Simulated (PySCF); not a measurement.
B(OH)2(PH2) (BH4O2P), SMILES OB(O)P. Atoms are numbered in the order given.

```xyz
8

B     -0.5016    -0.0116     0.0000
O     -1.1354    -0.0074    -1.2080
H     -2.1012     0.0087    -1.1729
O     -1.1354    -0.0074     1.2080
H     -2.1012     0.0087     1.1729
P      1.4377     0.1193     0.0000
H      1.6553    -0.8153     1.0548
H      1.6553    -0.8153    -1.0548
```

Geometry optimised at B3LYP-D3(BJ)/def2-SVP. The values are those of a single conformer.

These are PySCF with PBE0/def2-TZVPD values and carry that method's errors.

Mulliken values depend strongly on the basis, most of all with diffuse functions as here. ESP charges are fitted to the potential on shells at 1.4 to 2.0 van der Waals radii. Atomic charges (e):

```json
[
 {"atom": "B1", "Mulliken": "0.53", "ESP fit": "___", "meta-Löwdin": "0.35", "IAO": "0.37"},
 {"atom": "O2", "Mulliken": "-0.43", "ESP fit": "-0.56", "meta-Löwdin": "-0.52", "IAO": "-0.56"},
 {"atom": "H3", "Mulliken": "0.26", "ESP fit": "0.38", "meta-Löwdin": "0.34", "IAO": "0.36"},
 {"atom": "O4", "Mulliken": "-0.43", "ESP fit": "-0.56", "meta-Löwdin": "-0.52", "IAO": "-0.56"},
 {"atom": "H5", "Mulliken": "0.26", "ESP fit": "0.38", "meta-Löwdin": "0.34", "IAO": "0.36"},
 {"atom": "P6", "Mulliken": "-0.40", "ESP fit": "___", "meta-Löwdin": "-0.04", "IAO": "0.03"},
 {"atom": "H7", "Mulliken": "0.11", "ESP fit": "___", "meta-Löwdin": "0.02", "IAO": "0.00"},
 {"atom": "H8", "Mulliken": "0.11", "ESP fit": "___", "meta-Löwdin": "0.02", "IAO": "0.00"}
]
```

Q: Some entries are withheld; supply them. (The exact figures need the calculation; the answer reports its results.)

A: 
- B1, ESP fit: 0.45
- P6, ESP fit: -0.24
- H7, ESP fit: 0.07
- H8, ESP fit: 0.07
